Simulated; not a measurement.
The same group exchange along the group Ti, Zr, Hf.

Isolated molecules relaxed with PBE0-D4/def2-TZVP; ΔE leaves out vibrations. CCSD(T)/CBS is the MP2 limit (def2-TZVPP, def2-QZVPP) plus CCSD(T) − MP2 in def2-TZVPP, frozen cores. DFT in def2-TZVPP. def2 core potentials past Kr. For Hf, Ti, Zr outer-core shells are correlated without core-valence functions, which leaves a few kJ/mol of doubt a bond. Scalar relativity is left out up to krypton. One conformer a species, not always the lowest.

| reaction | ωB97X-V (kJ/mol) | PBE0-D4 (kJ/mol) |
| --- | --- | --- |
| `[F][Ti]([SH])([SH])[SH]` + `CC(O)CO` → `[OH][Ti]([SH])([SH])[SH]` + `CC(O)CF` | 37 | 39 |
| `[F][Zr]([SH])([SH])[SH]` + `CC(O)CO` → `[OH][Zr]([SH])([SH])[SH]` + `CC(O)CF` | 37 | 39 |
| `[F][Hf]([SH])([SH])[SH]` + `CC(O)CO` → `[OH][Hf]([SH])([SH])[SH]` + `CC(O)CF` | 36 | 39 |

(1) Give the CCSD(T)/CBS values in the same order. (Best estimate.)

Largest T1 diagnostic: 0.028, for `[F][Ti]([SH])([SH])[SH]`, so its coupled-cluster energy is less sure.

Results:

(1) The program gave: 34, 36, 36 kJ/mol.

Wall-clock times of runs on species here: CCSD(T)/def2-TZVPP single point (8 runs), 5.5 s to 7.1 min each. They ran on 2 to 4 threads of various AMD EPYC and Arm Neoverse processors, plus one NVIDIA H100 GPU for one of the runs. Shared hosts and GPUs; development build.
